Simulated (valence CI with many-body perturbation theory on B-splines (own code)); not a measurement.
**Energy levels of Bh¹⁰¹⁺**

Computed by configuration interaction combined with many-body perturbation theory (CI+MBPT): four valence electrons over a frozen Dirac-Fock core [He], a basis of 9 s, 9 p, 8 d, 6 f, 3 g, 1 h functions for each j, with the one-electron correlation potential Σ1, the two-electron term Σ2, the three-electron term Σ3, Breit, model QED; selected CI, second order for the rest, scaled by the run's own slope (own B-spline code, finite nucleus).

No measured spectrum was set against this ion. As an estimate, large intervals hold to a few tenths of a per cent, small ones and those within an open d or f shell to about a per cent.

Levels 1 to 39 of 39, with energies above the lowest level, (2s^2 2p1/2^2) J=0. "Leading %" is the weight of the configuration and term that name the level; weights of strongly mixed levels are sums over their largest components and can fall short, so below about 35 % the name and the second component can differ from the true leading terms, or belong to a minority configuration. In the jj column 3d3/2^4 stands for four electrons in 3d with j = 3/2. Lifetimes count E1, E2, E3, M1 and M2 decay at the calculated energies, and are blank where another channel may lead or the interval is too uncertain; long ones can be off by a factor of two.

| No. | Configuration | Term | J | E (eV) | Leading % | Lifetime | Leading jj |
| --- | --- | --- | --- | --- | --- | --- | --- |
| 1 | 2s2 2p2 | 3P | 0 | 0 | 67 |  | 2s^2 2p1/2^2 (100 %) |
| 2 | 2s2 2p2 | 3P | 1 | 8703 | 100 | 289 fs | 2s^2 2p1/2 2p3/2 (100 %) |
| 3 | 2s2 2p2 | 1D | 2 | 8714 | 66 | 9.97 ps | 2s^2 2p1/2 2p3/2 (100 %) |
| 4 | 2s 2p3 | 3P° | 2 | 9252 | 50 | 10.5 ps | 2s 2p1/2^2 2p3/2 (100 %) |
| 5 | 2s 2p3 | 1P° | 1 | 9406 | 33 | 1.41 fs | 2s 2p1/2^2 2p3/2 (100 %) |
| 6 | 2s2 2p2 | 3P | 2 | 17518 | 66 | 88.6 fs | 2s^2 2p3/2^2 (99 %) |
| 7 | 2s2 2p2 | 1S | 0 | 17630 | 67 | 85.8 fs | 2s^2 2p3/2^2 (99 %) |
| 8 | 2s 2p3 | 5S° | 2 | 17931 | 51 | 5.60 fs | 2s 2p1/2 2p3/2^2 (100 %) |
| 9 | 2s 2p3 | 3D° | 3 | 17971 | 100 | 5.94 fs | 2s 2p1/2 2p3/2^2 (100 %) |
| 10 | 2s 2p3 | 3P° | 0 | 18113 | 100 | 1.84 fs | 2s 2p1/2 2p3/2^2 (100 %) |
| 11 | 2s 2p3 | 1D° | 2 | 18147 | 74 | 942 as | 2s 2p1/2 2p3/2^2 (100 %) |
| 12 | 2s 2p3 | 3S° | 1 | 18149 | 54 | 939 as | 2s 2p1/2 2p3/2^2 (100 %) |
| 13 | 2s 2p3 | 3P° | 1 | 18155 | 64 | 1.74 fs | 2s 2p1/2 2p3/2^2 (100 %) |
| 14 | 2p4 | 3P | 2 | 18729 | 66 | 962 as | 2p1/2^2 2p3/2^2 (99 %) |
| 15 | 2p4 | 1S | 0 | 18842 | 66 | 927 as | 2p1/2^2 2p3/2^2 (99 %) |
| 16 | 2s2 2p 3s | 3P° | 0 | 26650 | 100 | 578 as | 2s^2 2p1/2 3s (100 %) |
| 17 | 2s2 2p 3s | 3P° | 1 | 26652 | 67 | 505 as | 2s^2 2p1/2 3s (100 %) |
| 18 | 2s2 2p 3p | 3D | 1 | 26797 | 74 | 35.3 fs | 2s^2 2p1/2 3p1/2 (100 %) |
| 19 | 2s 2p3 | 3P° | 2 | 26861 | 50 | 1.88 fs | 2s 2p3/2^3 (100 %) |
| 20 | 2s2 2p 3p | 3P | 0 | 26905 | 66 | 18.1 fs | 2s^2 2p1/2 3p1/2 (99 %) |
| 21 | 2s 2p3 | 1P° | 1 | 27014 | 34 | 786 as | 2s 2p3/2^3 (100 %) |
| 22 | 2s 2p2 3s | 5P | 1 | 27171 | 38 | 576 as | 2s 2p1/2^2 3s (100 %) |
| 23 | 2s 2p2 3s | 3P | 0 | 27250 | 66 | 605 as | 2s 2p1/2^2 3s (99 %) |
| 24 | 2s 2p2 3p | 3P° | 1 | 27338 | 33 | 329 as | 2s 2p1/2^2 3p1/2 (100 %) |
| 25 | 2s 2p2 3p | 3P° | 0 | 27345 | 55 | 29.3 fs | 2s 2p1/2^2 3p1/2 (100 %) |
| 26 | 2p4 | 3P | 1 | 27502 | 100 | 626 as | 2p1/2 2p3/2^3 (100 %) |
| 27 | 2p4 | 1D | 2 | 27513 | 67 | 633 as | 2p1/2 2p3/2^3 (100 %) |
| 28 | 2s2 2p 3p | 3D | 2 | 29414 | 50 | 8.67 fs | 2s^2 2p1/2 3p3/2 (100 %) |
| 29 | 2s2 2p 3p | 3P | 1 | 29417 | 50 | 9.56 fs | 2s^2 2p1/2 3p3/2 (100 %) |
| 30 | 2s2 2p 3d | 3F° | 2 | 29516 | 75 | 795 as | 2s^2 2p1/2 3d3/2 (100 %) |
| 31 | 2s2 2p 3d | 3D° | 1 | 29544 | 50 | 86.5 as | 2s^2 2p1/2 3d3/2 (100 %) |
| 32 | 2s 2p2 3p | 3P° | 2 | 29936 | 38 | 5.53 fs | 2s 2p1/2^2 3p3/2 (99 %) |
| 33 | 2s 2p2 3p | 3D° | 1 | 29951 | 28 | 663 as | 2s 2p1/2^2 3p3/2 (100 %) |
| 34 | 2s 2p2 3d | 3D | 1 | 30042 | 49 | 830 as | 2s 2p1/2^2 3d3/2 (100 %) |
| 35 | 2s 2p2 3d | 3D | 2 | 30044 | 30 | 727 as | 2s 2p1/2^2 3d3/2 (100 %) |
| 36 | 2s2 2p 3d | 3F° | 3 | 30083 | 45 | 142 as | 2s^2 2p1/2 3d5/2 (100 %) |
| 37 | 2s2 2p 3d | 3P° | 2 | 30083 | 47 | 142 as | 2s^2 2p1/2 3d5/2 (99 %) |
| 38 | 2s 2p2 3d | 3D | 3 | 30593 | 40 | 142 as | 2s 2p1/2^2 3d5/2 (100 %) |
| 39 | 2s 2p2 3d | 3D | 2 | 30617 | 27 | 140 as | 2s 2p1/2^2 3d5/2 (100 %) |

The ionisation energy to 2s2 2p 2P°_1/2 of the next ion comes out as 46103 eV (NIST: 46100 ± 500 eV (theoretical)). All 39 levels together are meant to be complete up to 30726 eV.

Run time: the calculation behind this took 15 s of wall time on one thread of Arm Neoverse V2. The host was shared with other jobs.
